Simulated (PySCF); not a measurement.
Compound: C5H2BrClO2.
Bonds: O1–C2 (double), C2–Br3, C2–C4, C4–O5 (aromatic), O5–C6 (aromatic), C6–C7 (aromatic), C7–C8 (aromatic), C8–Cl9, C4–C8 (aromatic). Hydrogens: H10 on C6; H11 on C7.

Level: PBE0/pcSseg-1 and B3LYP/def2-SVPD in PySCF, non-relativistic, on one gas-phase PBE0-D3(BJ)/def2-SVP geometry that isn't relaxed in the solvent. The solvent is an IEF-PCM continuum (Bondi radii, 1.10 Å for H, scaled by 1.2). The model holds no explicit solvent molecules, cavitation or dispersion. Spin–orbit coupling is left out although an atom past zinc is present.

Gas phase at PBE0/pcSseg-1: HOMO -7.77 eV, LUMO -2.35 eV, dipole 4.64 D.

What does the continuum do to the energy, the frontier levels and the dipole at PBE0/pcSseg-1 in acetone and water?

```json
{"solvent": "acetone", "ε": "20.49", "E(solvent) − E(gas) (kcal/mol)": "-5.61", "polarisation term (kcal/mol)": "-6.76", "distortion of the solute (kcal/mol)": "1.15", "HOMO (eV)": "-7.61", "LUMO (eV)": "-2.31", "dipole (D)": "6.11"}
{"solvent": "water", "ε": "78.36", "E(solvent) − E(gas) (kcal/mol)": "-5.97", "polarisation term (kcal/mol)": "-7.27", "distortion of the solute (kcal/mol)": "1.30", "HOMO (eV)": "-7.61", "LUMO (eV)": "-2.31", "dipole (D)": "6.21"}
```

The first energy column is the sum of the next two and covers electrostatics alone. From acetone to water the lowering changes by a factor 1.06, Onsager's factor (ε − 1)/(2ε + 1) by 1.06 and ε itself by 3.8.

Which radius a makes the point-dipole formula ΔE = −[(ε − 1)/(2ε + 1)]·μ²/a³ give the value in water, with the gas-phase dipole?

μ = 1.825 au and |ΔE| = 0.00951 Eh give a = 2.94 Å; the farthest nucleus lies 3.37 Å from the centroid of the nuclei, so such a sphere wouldn't even hold the nuclei. The formula assumes a rigid point dipole at the centre of a sphere.

Which Hirshfeld charges (PBE0/pcSseg-1) respond most in acetone (means over atoms taken as equivalent)?

```csv
atoms,environment,gas (e),solvent (e),change
O1,carbonyl oxygen,-0.196,-0.228,-0.032
C6,aromatic CH next to a ring oxygen,+0.048,+0.065,+0.017
H10,aromatic hydrogen,+0.083,+0.100,+0.017
H11,aromatic hydrogen,+0.072,+0.086,+0.014
Br3,bromine bonded to C,-0.066,-0.079,-0.013
C7,aromatic CH carbon,-0.081,-0.072,+0.009
Cl9,aryl chlorine,+0.022,+0.014,-0.008
O5,furan-type oxygen,-0.044,-0.049,-0.005
```

How do the nuclear quadrupole coupling constants eQVzz/h respond in acetone?

```tsv
nucleus	Q (barn)	gas (MHz)	solvent (MHz)	η gas	η solvent
17O at O1	-0.0256	8.67	8.34	0.34	0.24
79Br at Br3	0.313	498.62	490.02	0.23	0.22
17O at O5	-0.0256	-8.84	-8.83	0.03	0.05
35Cl at Cl9	-0.0817	-80.38	-79.27	0.15	0.15
```

Gas phase at B3LYP/def2-SVPD: HOMO -7.57 eV, LUMO -2.62 eV, dipole 4.63 D.

What does the continuum do to the energy, the frontier levels and the dipole at B3LYP/def2-SVPD in acetone?

```tsv
solvent	ε	E(solvent) − E(gas) (kcal/mol)	polarisation term (kcal/mol)	distortion of the solute (kcal/mol)	HOMO (eV)	LUMO (eV)	dipole (D)
acetone	20.49	-5.60	-6.93	1.33	-7.38	-2.54	6.31
```

How does the static polarisability (B3LYP/def2-SVPD, frozen core, with the continuum's full static response) change?

```tsv
medium	isotropic (au)	principal values (au)	⟨r²⟩ of the electrons (bohr²)
gas	105.1	61.9, 113.0, 140.5	2112.8
acetone	146.5	84.8, 161.4, 193.2	2111.4
```

The isotropic value in acetone is 1.39 times the gas-phase one; no cavity-field correction is applied. ⟨r²⟩ is taken about the centre of nuclear charge.

Time: 29 s wall; peak memory 1.1 GiB. Hardware: one thread of an Arm Neoverse V1, no GPU, shared host. This is the whole shielding run at PBE0/pcSseg-1 in water, SCF included.

Conformer computed: `[O:1]=[C:2]([Br:3])[c:4]1[o:5][cH:6][cH:7][c:8]1[Cl:9]`: O1–C2–C4–O5 180°.
